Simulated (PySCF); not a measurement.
Estimate the missing entries of this data sheet.

Species: B(SeMe2)F3, C2H6BF3Se.
Z-matrix (Å and degrees, PBE0-D3(BJ)/def2-SVP geometry), rows numbered from 1:
```
B 
Se  1  2.3239
C   2  1.9347  1   94.92
C   2  1.9338  1   95.69  3   -99.07
H   3  1.0974  2  108.52  1   -42.95
H   3  1.0972  2  110.34  1  -165.58
H   3  1.0978  2  106.56  1    74.97
H   4  1.0975  2  108.59  1    41.26
H   4  1.0972  2  110.30  1   163.80
H   4  1.0978  2  106.64  1   -76.75
F   1  1.3464  2  101.27  3   -69.62
F   1  1.3466  2  101.89  3   168.96
F   1  1.3554  2  100.50  3    49.46
```

```tsv
property	level	value
point group	PBE0-D3(BJ)/def2-SVP	Cs
rotational constants A, B, C	PBE0-D3(BJ)/def2-SVP	?
dipole moment	CAM-B3LYP/def2-SVPD	?
HOMO energy	CAM-B3LYP/def2-SVPD	?
LUMO energy	CAM-B3LYP/def2-SVPD	0.47 eV
lowest singlet excitation	TDDFT CAM-B3LYP/def2-SVPD	5.94 eV (209 nm, f = 0.003)
strongest line among the 10 lowest singlet transitions	TDDFT CAM-B3LYP/def2-SVPD	S9 at 8.70 eV (143 nm, f = 0.218)
lowest triplet excitation (Tamm–Dancoff)	TDA CAM-B3LYP/def2-SVPD	5.46 eV
static isotropic polarisability	CAM-B3LYP/def2-SVPD	68.9 au
electronic spatial extent ⟨r²⟩ about the centre of nuclear charge	CAM-B3LYP/def2-SVPD	1041 bohr²
13C chemical shifts (computed TMS as zero) by class	GIAO B3LYP/pcSseg-1	18.7 (C3/C4) ppm
1H chemical shifts (computed TMS as zero) by class	GIAO B3LYP/pcSseg-1	?
isotropic shieldings of nuclei other than C and H, by class	GIAO B3LYP/pcSseg-1	94 (B1), 309 (F11/F12/F13), 1665 (Se2) ppm
largest of the computed one-bond spin–spin couplings (means over like bonds)	B3LYP/pcJ-1 (pcSseg-1 on Se), spin–dipole term left out for some pairs	13C–1H +152.2 (C3–H5 and 5 like it), 19F–11B -86.9 (F11–B1 and 2 like it) Hz
core binding energies	ΔSCF SCAN, pcX-2 on the ionised atom, pcseg-1 elsewhere, spin-free X2C	B1s 199.4 (B1), C1s 291.7 (C3/C4), F1s 692.4 (F11/F12/F13) eV
```

The electronic properties come from PySCF, for the isolated species, density fitting. The calculation (core ionisation apart) is non-relativistic and has no spin–orbit coupling, an omission that weighs most on selenium. Atoms bound to Se lack the heavy atom's spin–orbit term in their shielding, so their NMR values are less reliable. NMR classes are plain means over equivalent atoms (diastereotopic ones count apart unless rotation or inversion swaps them), as if these changed places fast; in this geometry the members of some classes differ.

(1) The dipole moment?

(2) The rotational constants A, B, C?

(3) The HOMO energy?

(4) What are the 1H chemical shifts (computed TMS as zero) by class?

## Answers

(1) 4.75 D.

(2) 2.459, 1.328, 1.210 GHz.

(3) -9.09 eV.

(4) 1.97 (H5/H6/H7/H8/H9/H10) ppm.

The principal polarisabilities are 61.2, 72.7 and 72.9 au; their mean is the isotropic value. The vertical singlet–triplet gap S1 − T1 is 0.48 eV (TDDFT singlet less Tamm–Dancoff triplet; S1: HOMO→LUMO, weight 0.87; T1: HOMO→LUMO, weight 0.81). The largest Löwdin shares of the HOMO are 0.58 on Se2, 0.07 on C4, 0.07 on C3 and 0.06 on B1.

For the core-ionisation job (SCAN ΔSCF), on one thread of an Arm Neoverse V1, shared host with 32 logical CPUs at a one-minute load of 16, this took 28 s of wall time and 0.61 GiB of memory at its peak.
